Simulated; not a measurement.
`CB(C)[SiH3]` + H₂O → `CB(O)[SiH3]` + CH₄ at 600 K and 1 bar (formal hydrolysis of a B–C bond).

Calculated with an electronic-structure code (gas phase, PBE0-D4/def2-TZVP geometries, no zero-point term in ΔE). CBS: MP2 limit from def2 TZ/QZ plus the TZ coupled-cluster correction, frozen cores. This one scheme is used for every species. One conformer a species, not always the lowest.

```tsv
species	CCSD(T)/CBS energy (Eh)	H − E (kJ/mol)	S (J/(mol·K))
`CB(C)[SiH3]`	-395.38582	332.9	460.6
H₂O	-76.37941	76.8	212.8
`CB(O)[SiH3]`	-431.35573	271.6	430.6
CH₄	-40.46206	140.4	215.7
```

H − E and S are ideal-gas, rigid-rotor, harmonic terms from PBE0-D4/def2-TZVP, for one conformer and one mirror image of each species. 1 Eh = 2625.50 kJ/mol, R = 8.31446 J/(mol·K).

By hand: ΔE, ΔH, ΔS and ΔG.

ΔE = (-431.35573) + (-40.46206) − (-395.38582) − (-76.37941) = -0.05256 Eh = -138.0 kJ/mol. Δ(H − E) = 271.6 + 140.4 − 332.9 − 76.8 = 2.3, so ΔH = -135.7 kJ/mol. ΔS = 430.6 + 215.7 − 460.6 − 212.8 = -27.1 J/(mol·K). ΔG = -135.7 − 600 × (-27.1)/1000 = -119.4 kJ/mol.

By hand: the equilibrium constant, and the temperature at which ΔG would vanish if ΔH and ΔS stayed fixed.

log₁₀ K = −ΔG/(RT ln 10) = 10.4. ΔG = 0 at ΔH/ΔS = 5007 K, far beyond where these terms or the molecules hold.

ΔH outweighs TΔS. A doubt of 5 kJ/mol in ΔE shifts log₁₀ K by 0.4 here. Other conformers and mirror images would add mixing entropy, several J/(mol·K) or more a flexible species. Modes under 60 cm⁻¹, often nearly free rotors, make the harmonic entropy too high. These are equilibria of isolated gas molecules and say nothing of rates. Largest T1 diagnostic: 0.013 (customary marks: 0.02 for closed shells, 0.045 for open ones).

Wall times of runs on species here (3 to 13 atoms): PBE0-D4/def2-TZVP relaxation (4 runs), 0.8 to 63 s each; PBE0-D4/def2-TZVP vibrational analysis (4 runs), 0.8 s to 3.1 min each. They ran on 2 to 4 threads of Arm Neoverse V2 or Intel Xeon Platinum 8259CL (where recorded). Some hosts were shared, so the times are rough. The program was a development build.
